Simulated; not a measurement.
Results of a calculation; reference values are marked as such.
Ionisation of neutral rutherfordium, [Rn] 5f14 6d2 7s2, to [Rn] 5f14 6d1 7s2 as the strength of local exchange is varied. Code: a radial shooting solver on a logarithmic mesh with Libxc functionals. Model: scalar-relativistic Kohn-Sham, Slater X-alpha exchange (alpha = 2/3 is LDA exchange), no correlation, spin-polarised, spherical densities, finite nucleus; open shells are filled with parallel spins first (spin-orbit coupling, left out, can overturn this in heavy ions); Fermi nuclear charge, rms radius 5.95 fm (estimated from 0.836 A^(1/3) + 0.57 fm).

| alpha | E(Rf) (hartree) | exchange (hartree) | IE (eV) | -e of the level emptied (eV) | <r> of it (bohr) |
|---|---|---|---|---|---|
| 0.566 | -38345.5152 | -477.0004 | 4.297 | 1.186 (6d) | 3.078 |
| 0.605 | -38378.7469 | -510.3412 | 4.629 | 1.431 (6d) | 2.990 |
| 0.61 | -38383.0097 | -514.6200 | 4.672 | 1.463 (6d) | 2.979 |
| 0.613 | -38385.5675 | -517.1878 | 4.698 | 1.483 (6d) | 2.973 |
| 0.667 | -38431.6404 | -563.4690 | 5.182 | 1.856 (6d) | 2.867 |
| 0.752 | -38504.2822 | -636.5536 | 5.989 | 2.506 (6d) | 2.728 |
| 0.841 | -38580.4991 | -713.3846 | 6.892 | 3.263 (6d) | 2.606 |
| 1.035 | -38747.1885 | -881.9455 | 9.053 | 5.150 (6d) | 2.400 |

NIST Atomic Spectra Database: 6.02 +/- 0.04 eV (theoretical). The Delta-SCF value meets it near alpha = 0.76. Open shells are spherical and high-spin; term and fine-structure splittings are not resolved. Spin-orbit splitting is averaged out at the scalar-relativistic level.

Run times: 16 timed runs behind this needed 0.37 to 0.41 s of wall time each (median 0.39 s), on one thread (processor not recorded).
